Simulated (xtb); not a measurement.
C4H10As, doublet, from a rough starting geometry; GFN2-xTB (xtb 6.7.1).

Here is a job for xtb.
```
$ xtb mol.xyz --gfn 2 --uhf 1 --opt vtight --json

# file mol.xyz
15

C      0.08709875     1.25909282     0.79220192
C      0.06758911     0.02453701    -0.24728984
C      0.37789560    -1.28033386     0.65037617
C     -1.25634415    -0.09152167    -0.90791602
As     1.58762261     0.24656992    -1.52176125
H     -0.80894651     1.11704387     1.37335805
H      0.01240159     2.13906026     0.16906648
H      0.90007844     1.25968066     1.35525738
H      0.35338352    -2.12810919    -0.05571502
H     -0.53634581    -1.35526020     1.24922572
H      1.28483417    -1.27625371     1.15230972
H     -1.19427067    -0.93289170    -1.64104361
H     -1.39743029     0.82054762    -1.50823343
H     -2.08959268    -0.17933087    -0.29835458
H      2.65313607     0.38525022    -0.46842228
```

Problem. Write the output that xtb gives for this input, abridged.

Solution. 
```
   ID    Z sym.   atoms
    1    6 C      1-4
    2   33 As     5
    3    1 H      6-15

           -------------------------------------------------
          |                Calculation Setup                |
           -------------------------------------------------

           -------------------------------------------------
          |                 G F N 2 - x T B                 |
           -------------------------------------------------

          ...................................................
          :                      SETUP                      :
          :.................................................:
          :  # basis functions                  36          :
          :  # atomic orbitals                  35          :
          :  # shells                           21          :
          :  # electrons                        31          :
          :  max. iterations                   250          :
          :  Hamiltonian                  GFN2-xTB          :
          :  restarted?                      false          :
          :  GBSA solvation                  false          :
          :  PC potential                    false          :
          :  electronic temp.          300.0000000     K    :
          :  accuracy                    1.0000000          :
          :  -> integral cutoff          0.2500000E+02      :
          :  -> integral neglect         0.1000000E-07      :
          :  -> SCF convergence          0.1000000E-05 Eh   :
          :  -> wf. convergence          0.1000000E-03 e    :
          :  Broyden damping             0.4000000          :
          :  net charge                          0          :
          :  unpaired electrons                  1          :
          ...................................................

 iter      E             dE          RMSdq      gap      omega  full diag
   1    -16.1415562 -0.161416E+02  0.386E+00    4.40       0.0  T
   2    -16.1768325 -0.352763E-01  0.331E+00    4.10       1.0  T
   3    -16.1837443 -0.691180E-02  0.198E+00    4.22       1.0  T
   4    -16.1834152  0.329146E-03  0.690E-01    4.31       1.0  T
   5    -16.1846160 -0.120084E-02  0.299E-01    4.33       1.0  T
   6    -16.1845414  0.746224E-04  0.287E-01    4.30       1.0  T
   7    -16.1846226 -0.812013E-04  0.754E-02    4.33       1.0  T
   8    -16.1846469 -0.243166E-04  0.146E-02    4.32       1.8  T
   9    -16.1846472 -0.265197E-06  0.396E-03    4.32       6.5  T
  10    -16.1846472 -0.173332E-08  0.946E-04    4.32      27.3  T
  11    -16.1846472 -0.233178E-08  0.375E-04    4.32      68.9  T

   *** convergence criteria satisfied after 11 iterations ***

         :::::::::::::::::::::::::::::::::::::::::::::::::::::
         ::                     SUMMARY                     ::
         :::::::::::::::::::::::::::::::::::::::::::::::::::::
         :: total energy             -15.956781725789 Eh    ::
         :: gradient norm              0.191147743379 Eh/a0 ::
         :: HOMO-LUMO gap              4.318056426163 eV    ::
         ::.................................................::
         :: SCC energy               -16.184626696871 Eh    ::
         :: -> isotropic ES            0.001877430207 Eh    ::
         :: -> anisotropic ES          0.002983821611 Eh    ::
         :: -> anisotropic XC          0.007693869283 Eh    ::
         :: -> dispersion             -0.010099090053 Eh    ::
         :: repulsion energy           0.227844971083 Eh    ::
         :: add. restraining           0.000000000000 Eh    ::
         :: total charge              -0.000000000000 e     ::
         :::::::::::::::::::::::::::::::::::::::::::::::::::::

      -----------------------------------------------------------
     |                   =====================                   |
     |                        A N C O P T                        |
     |                   =====================                   |
[...]
 * total energy  :   -15.9817487 Eh     change       -0.3278394E-02 Eh
 * total energy  :   -15.9821201 Eh     change       -0.3714720E-03 Eh
 * total energy  :   -15.9822219 Eh     change       -0.1018097E-03 Eh
 * total energy  :   -15.9822509 Eh     change       -0.2899615E-04 Eh
 * total energy  :   -15.9822774 Eh     change       -0.2644643E-04 Eh
 * total energy  :   -15.9822880 Eh     change       -0.1060656E-04 Eh
 * total energy  :   -15.9822928 Eh     change       -0.4861486E-05 Eh
 * total energy  :   -15.9822940 Eh     change       -0.1200429E-05 Eh
 * total energy  :   -15.9822949 Eh     change       -0.9056506E-06 Eh
 * total energy  :   -15.9822956 Eh     change       -0.6082886E-06 Eh
 * total energy  :   -15.9822958 Eh     change       -0.2357254E-06 Eh
 * total energy  :   -15.9822958 Eh     change       -0.2558812E-07 Eh
   *** GEOMETRY OPTIMIZATION CONVERGED AFTER 14 ITERATIONS ***
         :: total energy             -15.982295818964 Eh    ::
[...]
        24                          0.1264089               3.4398
        25                          0.1442830               3.9261
        26                          0.2039267               5.5491
        27                          0.2293397               6.2407
       ...                                ...                  ...
        35                          0.8033151              21.8593
      -------------------------------------------------------------
                  HL-Gap            0.1515689 Eh            4.1244 eV
             Fermi-level           -0.2871447 Eh           -7.8136 eV

     #   Z          covCN         q      C6AA      α(0)
     1   6 C        3.808    -0.099    22.381     6.734
     2   6 C        3.838    -0.019    20.886     6.502
     3   6 C        3.808    -0.099    22.381     6.734
     4   6 C        3.820    -0.102    22.427     6.740
     5  33 As       2.048     0.097   228.886    28.369
     6   1 H        0.924     0.028     2.612     2.528
     7   1 H        0.924     0.029     2.603     2.523
     8   1 H        0.925     0.032     2.560     2.502
     9   1 H        0.924     0.029     2.603     2.523
    10   1 H        0.924     0.028     2.612     2.528
    11   1 H        0.925     0.032     2.560     2.502
    12   1 H        0.924     0.031     2.574     2.509
    13   1 H        0.924     0.031     2.574     2.509
    14   1 H        0.924     0.028     2.613     2.528
    15   1 H        0.970    -0.045     3.970     3.114

 Mol. C6AA /au·bohr⁶  :       2508.478619
 Mol. C8AA /au·bohr⁸  :      83523.634213
 Mol. α(0) /au        :         80.844192

Wiberg/Mayer (AO) data.
largest (>0.10) Wiberg bond orders for each atom

 ---------------------------------------------------------------------------
     #   Z sym  total        # sym  WBO       # sym  WBO       # sym  WBO
 ---------------------------------------------------------------------------
     1   6 C    3.997 --     2 C    1.007     8 H    0.981     7 H    0.981
                             6 H    0.979
     2   6 C    3.981 --     4 C    1.013     1 C    1.007     3 C    1.007
                             5 As   0.951
     3   6 C    3.997 --     2 C    1.007    11 H    0.981     9 H    0.981
                            10 H    0.979
     4   6 C    3.997 --     2 C    1.013    14 H    0.982    12 H    0.980
                            13 H    0.980
     5  33 As   2.079 --    15 H    0.986     2 C    0.951
     6   1 H    0.999 --     1 C    0.979
     7   1 H    0.999 --     1 C    0.981
     8   1 H    0.999 --     1 C    0.981
     9   1 H    0.999 --     3 C    0.981
    10   1 H    0.999 --     3 C    0.979
    11   1 H    0.999 --     3 C    0.981
    12   1 H    0.999 --     4 C    0.980
    13   1 H    0.999 --     4 C    0.980
    14   1 H    0.999 --     4 C    0.982
    15   1 H    0.998 --     5 As   0.986
 ---------------------------------------------------------------------------

Topologies differ in total number of bonds
Writing topology from bond orders to xtbtopo.mol

molecular dipole:
                 x           y           z       tot (Debye)
 q only:        0.046       0.017      -0.198
   full:       -0.307      -0.057       0.378       1.247
molecular quadrupole (traceless):
                xx          xy          yy          xz          yz          zz
 q only:       -0.727      -0.014      -0.162      -0.769      -0.149       0.890
  q+dip:       -0.713      -0.456       1.772       2.855       0.492      -1.059
   full:       -0.433      -0.427       2.011       2.452       0.493      -1.578

optimized geometry written to: xtbopt.xyz

           -------------------------------------------------
          | TOTAL ENERGY              -15.982295818964 Eh   |
          | GRADIENT NORM               0.000042945590 Eh/α |
          | HOMO-LUMO GAP               4.124398408545 eV   |
           -------------------------------------------------

normal termination of xtb
```
